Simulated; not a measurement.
Task: Name a neutral molecule of C, Cl, Ge, N, O with LUMO energy (B3LYP/def2-TZVPP) between -2.45 and -2.15 eV and LUMO energy (PBE/def2-TZVPP) between -3.20 and -2.90 eV (PBE0-D4/def2-TZVP geometry).

Result: `O=C=[N][Ge]([Cl])([Cl])[Cl]` (-2.30 eV, -2.98 eV). Other molecules can fit too; these were computed, each in one conformer that needn't be the lowest.

B3LYP here is the variant with VWN-RPA as its local correlation; programs differ in this.

Wall times of runs on this molecule (7 atoms): PBE0-D4/def2-TZVPP single point, 7 s; PBE0-D4/def2-TZVP vibrational analysis, 4.3 min. They ran on 4 threads of Arm Neoverse V2. The hosts were shared, and the program was a development build.
